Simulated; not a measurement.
Consider the redistribution: `[OH][Al]([OH])[OH]` + `C[O][Sn]([NH2])([F])[F]` → `[NH2][Al]([OH])[OH]` + `C[O][Sn]([OH])([F])[F]`.

Isolated molecules relaxed with PBE0-D4/def2-TZVP; ΔE leaves out vibrations. CCSD(T)/CBS adds triple-zeta CCSD(T) − MP2 to the extrapolated MP2 energy (def2 sets, frozen cores). Functionals use def2-TZVPP. B3LYP here is the variant with VWN-RPA as its local correlation; programs differ in this. def2 core potentials past Kr. For Sn outer-core shells are correlated without core-valence functions, which leaves a few kJ/mol of doubt a bond. Each species was taken in one conformer, which may not be the lowest.

```json
{"level": "revPBE-D4", "ΔE (kJ/mol)": "37.6"}
{"level": "B3LYP-D4", "ΔE (kJ/mol)": "40.4"}
{"level": "r2SCAN", "ΔE (kJ/mol)": "38.8"}
{"level": "SCS-MP2/def2-TZVPP", "ΔE (kJ/mol)": "42.6"}
```

Q: What does CCSD(T)/CBS give? (An estimate is asked.)

A: The calculation gave: +39.9 kJ/mol. The listed levels differ from it by -2.3, 0.5, -1.1, 2.7 kJ/mol.

Q: What do rigid-rotor, harmonic-oscillator terms from PBE0-D4/def2-TZVP frequencies (298.15 K, 1 bar) make of the CCSD(T)/CBS value? (Best estimate.)

A: The calculation gave: ΔZPE = -1.7 kJ/mol, ΔH = +39.0 kJ/mol, ΔS = 14 J/(mol·K), ΔG = +35.0 kJ/mol. Modes under 50 cm⁻¹ make the entropy rough.

Largest T1 diagnostic among the species: 0.015.

Leaving LDA and LC-ωPBE aside and taking each functional with its dispersion term where it has one, the values, not all of them listed here, spread over 6.0 kJ/mol, from B97M-V to BHLYP-D4. LDA lies +3.2 kJ/mol from PBE without D4. From BLYP to BHLYP (50 % exact exchange), in def2-TZVPP and without D4, ΔE moves by +3.5 kJ/mol.

CCSD(T)/CBS has its own doubt, a few kJ/mol and more with outer-core shells, so smaller differences from it don't rank the levels.

Wall-clock times of runs on species here (7 to 11 atoms): PBE-D4/def2-TZVPP single point (4 runs), 1.2 to 4.2 s each on 2 to 4 threads; LC-wPBE/def2-TZVPP single point (3 runs), 1.1 to 4.6 s each on 2 to 4 threads; B97M-V/def2-TZVPP single point (4 runs), 2.7 to 15 s each on 2 to 4 threads; PBE0-D4/def2-TZVP vibrational analysis (4 runs), 31 s to 2.5 min each on 2 to 4 threads, plus one NVIDIA H100 GPU for 2 of the runs. They ran on AMD EPYC 7R13 or Intel Xeon Platinum 8375C (where recorded). Some hosts and some GPUs were shared, so the times are rough. The program was a development build.
